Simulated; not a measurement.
Task: These are the eigenvalues of the occupied orbitals of an atom or ion with whole-number occupations (hartree). All-electron calculation, scalar-relativistic Kohn-Sham, LDA (Slater exchange, VWN5 correlation), spin-polarised, spherical densities, finite nucleus; Fermi nuclear charge, rms radius of each element as measured or else 0.836 A^(1/3) + 0.57 fm. Program: a radial shooting solver on a logarithmic mesh with Libxc functionals.

1s down: -5511.278
1s up: -5511.278
2s up: -1077.993
2s down: -1077.990
2p up: -859.6523
2p down: -859.6493
3s up: -284.6346
3s down: -284.5917
3p up: -225.4089
3p down: -225.3635
3d up: -181.9564
3d down: -181.9190
4s up: -80.34222
4s down: -80.31087
4p up: -61.07139
4p down: -61.04208
4d up: -44.52483
4d down: -44.49235
4f up: -28.01269
4f down: -27.96796
5s up: -22.54956
5s down: -22.42246
5p up: -16.27101
5p down: -16.11871
5d up: -10.46780
5d down: -10.30252
6s up: -6.86481
6s down: -6.74091
6p up: -5.10031
5f up: -5.02557
6p down: -5.01196
5f down: -4.86696

Which element is it, and in what charge state? The configuration may be excited. Open shells, if any, are filled with parallel spins first.

Result: Z = 102, nobelium, charge +8: No8+ in [Rn] 5f8. The list shows which subshells hold electrons but not how many an open one holds; the 1s level, -5511.3 hartree, gives Z - s = 105.0 by -(Z - s)^2/2, which with screening and relativity narrows Z to a few neighbours, and the depths of the outer levels then fix element, charge and occupations together.

The run behind this took 0.32 s on one thread (processor not recorded).
